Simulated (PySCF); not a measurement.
A series of related compounds: SMILES CCCOP(=O)(OC)OC, C5H13O4P; `[SiH3]OP(OC)(=O)OC`, C2H9O4PSi; `COP(=O)(OC)OC1CC1`, C5H11O4P; trimethyl phosphate, C3H9O4P.

PySCF 2.14.0 with density-fitted response routines calculation with GFN2-xTB structure and PBE0/pcSseg-1 with gauge-including orbitals; gas phase, single conformer, no relativistic terms, rapidly exchanging positions averaged.

References, each an isolated molecule treated in the same way: H3PO4 for 31P (σ = 318.38 ppm).

How does the 31P shift change along the series?

## Answers


```json
{"compound": "CCCOP(=O)(OC)OC", "change": "CH3 replaced by nPr", "δ (ppm)": "-0.1", "HOMO–LUMO gap (eV)": "9.65"}
{"compound": "COP(=O)(OC)O[SiH3]", "change": "CH3 replaced by SiH3", "δ (ppm)": "-3.9", "HOMO–LUMO gap (eV)": "8.48"}
{"compound": "COP(=O)(OC)OC1CC1", "change": "CH3 replaced by cPr", "δ (ppm)": "6.2", "HOMO–LUMO gap (eV)": "9.44"}
{"compound": "trimethyl phosphate", "change": "base", "δ (ppm)": "7.4", "HOMO–LUMO gap (eV)": "9.85"}
```

Timing: 4 timed runs behind this (PBE0/pcSseg-1 NMR shielding; inputs of 17 to 23 atoms) took 20 to 72 s of wall time each, on one thread of various AMD EPYC, Arm Neoverse and Intel Xeon processors (where recorded). Some hosts were shared, so the times are rough.
